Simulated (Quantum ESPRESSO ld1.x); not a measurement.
All-electron atom: Md2+ in [Rn] 5f12 7s1 (not the ground configuration). Method: Dirac Kohn-Sham, LDA (Slater exchange, Perdew-Zunger correlation), spin-unpolarised, spherical densities, point nucleus; open shells fill j = l - 1/2 first; computed with ld1.x of Quantum ESPRESSO 7.5.

Radial electron density D(r) = 4 pi r^2 rho(r):

| r (bohr) | D(r) (e/bohr) |
|---|---|
| 0.002775 | 110.0 |
| 0.003791 | 136.4 |
| 0.005221 | 158.0 |
| 0.007132 | 166.7 |
| 0.009744 | 160.1 |
| 0.01331 | 146.6 |
| 0.01819 | 146.3 |
| 0.02484 | 171.8 |
| 0.03394 | 198.7 |
| 0.04674 | 186.2 |
| 0.06386 | 163.2 |
| 0.08724 | 187.4 |
| 0.1192 | 188.9 |
| 0.1628 | 135.4 |
| 0.2224 | 143.5 |
| 0.3039 | 128.8 |
| 0.4185 | 64.36 |
| 0.5717 | 53.29 |
| 0.781 | 40.96 |
| 1.067 | 23.35 |
| 1.458 | 11.90 |
| 1.991 | 4.245 |
| 2.721 | 1.167 |
| 3.747 | 0.3140 |
| 5.119 | 0.04994 |
| 6.993 | 0.002334 |

D(r) has 4 maxima, at r = 0.00725, 0.0365, 0.103, 0.251 bohr, and minima at 0.0157, 0.0644, 0.181 bohr, inside which lie 2.13, 10.77, 30.28 electrons.

Cost: the run behind this took 0.95 s of wall time on one thread of Intel Xeon at 2.6 GHz. The host was shared with other jobs.
